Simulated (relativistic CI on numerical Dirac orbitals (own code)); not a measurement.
# Level scheme of Rn I

Method of calculation: Dirac-Coulomb-Breit CI, KLI orbitals optimised for each configuration, a model potential for QED, valence Slater integrals scaled by 0.85, P86 correlation estimate, and configurations built on the next ion tied to the tabulated ionisation energy (semi-empirical) (own radial code, finite nucleus).

CI space (outside the closed core [Xe] 4f14 5d10 6s2): 6p⁶, 6p⁵7s, 6p⁵7p, 6p⁵6d, 6p⁵7d, 6p⁵8s, 6p⁵6f, 6p⁵7f, 6p⁴6d², 6p⁵8p, 6p⁵5f, 6p⁵8d, 6p⁵5g, 6p⁵8f. Levels of other configurations are missing.

```tsv
No.	Configuration	Term	J	E (eV)	%	jj configuration (%)
1	6p⁶	¹S	0	0.0000	99	closed (99)
2	6p⁵7s	³P°	2	6.8027	99	6p3/2^3 7s (99)
3	6p⁵7s	¹P°	1	7.0015	63	6p3/2^3 7s (98)
4	6p⁵7p	³S	1	8.1098	61	6p3/2^3 7p1/2 (78)
5	6p⁵7p	³D	2	8.1797	50	6p3/2^3 7p1/2 (98)
6	6p⁵7p	³D	3	8.2956	100	6p3/2^3 7p3/2 (100)
7	6p⁵7p	¹P	1	8.3416	65	6p3/2^3 7p3/2 (78)
8	6p⁵7p	³P	2	8.3841	74	6p3/2^3 7p3/2 (98)
9	6p⁵7p	¹S	0	8.4843	64	6p3/2^3 7p3/2 (99)
10	6p⁵6d	³P°	0	8.4864	96	6p3/2^3 6d3/2 (96)
11	6p⁵6d	³P°	1	8.5846	81	6p3/2^3 6d3/2 (69)
12	6p⁵6d	³F°	4	8.6460	99	6p3/2^3 6d5/2 (99)
13	6p⁵6d	³P°	2	8.6993	51	6p3/2^3 6d5/2 (85)
14	6p⁵6d	³F°	3	8.7607	55	6p3/2^3 6d3/2 (100)
15	6p⁵6d	³D°	3	8.8409	69	6p3/2^3 6d5/2 (100)
16	6p⁵6d	¹D°	2	8.8504	40	6p3/2^3 6d3/2 (88)
17	6p⁵6d	¹P°	1	8.9943	44	6p3/2^3 6d5/2 (50)
18	6p⁵8s	³P°	2	9.0676	95	6p3/2^3 8s (95)
19	6p⁵8s	¹P°	1	9.1379	54	6p3/2^3 8s (81)
20	6p⁵8p	³S	1	9.4853	59	6p3/2^3 8p1/2 (79)
21	6p⁵8p	³D	2	9.5059	50	6p3/2^3 8p1/2 (99)
22	6p⁵8p	³D	3	9.5420	100	6p3/2^3 8p3/2 (100)
23	6p⁵7d	³P°	0	9.5469	94	6p3/2^3 7d3/2 (94)
24	6p⁵8p	¹P	1	9.5581	66	6p3/2^3 8p3/2 (79)
25	6p⁵8p	³P	2	9.5720	74	6p3/2^3 8p3/2 (99)
26	6p⁵7d	³P°	1	9.5883	79	6p3/2^3 7d3/2 (74)
27	6p⁵7d	³F°	4	9.6040	98	6p3/2^3 7d5/2 (98)
28	6p⁵8p	¹S	0	9.6319	65	6p3/2^3 8p3/2 (99)
29	6p⁵7d	³P°	2	9.6334	50	6p3/2^3 7d5/2 (90)
30	6p⁵7d	³F°	3	9.6668	57	6p3/2^3 7d3/2 (97)
31	6p⁵7d	³D°	3	9.7037	61	6p3/2^3 7d5/2 (96)
32	6p⁵7d	¹D°	2	9.7121	38	6p3/2^3 7d3/2 (90)
33	6p⁵5f	³D	1	9.7362	100	6p3/2^3 5f5/2 (100)
34	6p⁵5f	³D	2	9.7367	62	6p3/2^3 5f7/2 (89)
35	6p⁵5f	³G	5	9.7413	100	6p3/2^3 5f7/2 (100)
36	6p⁵5f	¹G	4	9.7419	55	6p3/2^3 5f5/2 (96)
37	6p⁵5f	³D	3	9.7488	45	6p3/2^3 5f7/2 (92)
38	6p⁵5f	³F	2	9.7493	55	6p3/2^3 5f5/2 (90)
39	6p⁵5f	¹F	3	9.7540	42	6p3/2^3 5f5/2 (92)
40	6p⁵5f	³F	4	9.7540	75	6p3/2^3 5f7/2 (96)
41	6p⁵7d	¹P°	1	9.8586	38	6p3/2^3 7d5/2 (47)
42	6p⁵8d	³P°	0	10.0198	96	6p3/2^3 8d3/2 (96)
43	6p⁵8d	³P°	1	10.0354	81	6p3/2^3 8d3/2 (74)
44	6p⁵8d	³F°	4	10.0429	99	6p3/2^3 8d5/2 (99)
45	6p⁵8d	³P°	2	10.0560	50	6p3/2^3 8d5/2 (92)
46	6p⁵8d	³F°	3	10.0813	56	6p3/2^3 8d3/2 (93)
47	6p⁵8d	³D°	3	10.1048	55	6p3/2^3 8d5/2 (93)
48	6p⁵8d	³D°	2	10.1152	38	6p3/2^3 8d3/2 (91)
49	6p⁵6f	³D	1	10.1292	100	6p3/2^3 6f5/2 (100)
50	6p⁵6f	³D	2	10.1297	64	6p3/2^3 6f7/2 (87)
51	6p⁵6f	³G	5	10.1317	100	6p3/2^3 6f7/2 (100)
52	6p⁵6f	¹G	4	10.1322	54	6p3/2^3 6f5/2 (96)
53	6p⁵6f	³D	3	10.1357	45	6p3/2^3 6f7/2 (93)
54	6p⁵6f	³F	2	10.1362	55	6p3/2^3 6f5/2 (87)
55	6p⁵6f	¹F	3	10.1384	41	6p3/2^3 6f5/2 (93)
56	6p⁵6f	³F	4	10.1385	75	6p3/2^3 6f7/2 (96)
57	6p⁵5g	³F°	2	10.2022	100	6p3/2^3 5g7/2 (100)
58	6p⁵5g	³F°	3	10.2022	57	6p3/2^3 5g9/2 (95)
59	6p⁵5g	³H°	6	10.2032	100	6p3/2^3 5g9/2 (100)
60	6p⁵5g	¹H°	5	10.2032	55	6p3/2^3 5g7/2 (97)
61	6p⁵5g	³F°	4	10.2050	42	6p3/2^3 5g9/2 (95)
62	6p⁵5g	³G°	3	10.2050	58	6p3/2^3 5g7/2 (95)
63	6p⁵5g	³G°	5	10.2060	73	6p3/2^3 5g9/2 (97)
64	6p⁵5g	¹G°	4	10.2060	41	6p3/2^3 5g7/2 (95)
65	6p⁵7f	³D	1	10.3412	100	6p3/2^3 7f5/2 (100)
66	6p⁵7f	³D	2	10.3416	66	6p3/2^3 7f7/2 (85)
67	6p⁵7f	³G	5	10.3425	100	6p3/2^3 7f7/2 (100)
68	6p⁵7f	¹G	4	10.3429	54	6p3/2^3 7f5/2 (97)
69	6p⁵7f	³D	3	10.3450	44	6p3/2^3 7f7/2 (93)
70	6p⁵7f	³F	2	10.3454	55	6p3/2^3 7f5/2 (86)
```

Energies count from the lowest computed level; ° marks odd parity. Filled j subshells are mostly left out of the jj labels.

The mean weight of the leading LS term, summed over parents, in these 70 levels is 68 %, and that of the leading jj configuration (from the same eigenvectors) 92 %, so jj coupling describes them better and the LS labels are nominal.

Configurations that consist of the next ion and one excited electron were tied to the tabulated ionisation energy; Rydberg ones are usually within 1,000 to 3,000 cm⁻¹ and the lowest ones within about 6,000 (9,000 in d shells), while levels on excited terms of the next ion carry the error of that term, and the other configurations can be misplaced by 10,000 cm⁻¹ or more. Rates follow the energies as ν³ (E1, M1) or ν⁵ (E2), so rates, branching and lifetimes can be off by large factors. The fine structure of a lone outer electron comes out too small, for d and f at times inverted, and misplaced configurations move strength between like terms. 9 of the 10 excited levels that our extract of the measured tables holds in this range could be paired (the sources list more); they are missed by 834 cm⁻¹ on average and 1314 at most, and levels without a partner can miss by more.

LS names give the leading component of a level, which can be under half, so a name can repeat, a term be missing and a line seem to break the LS rules.

The calculation behind this took 4.7 s on one thread (processor not recorded).
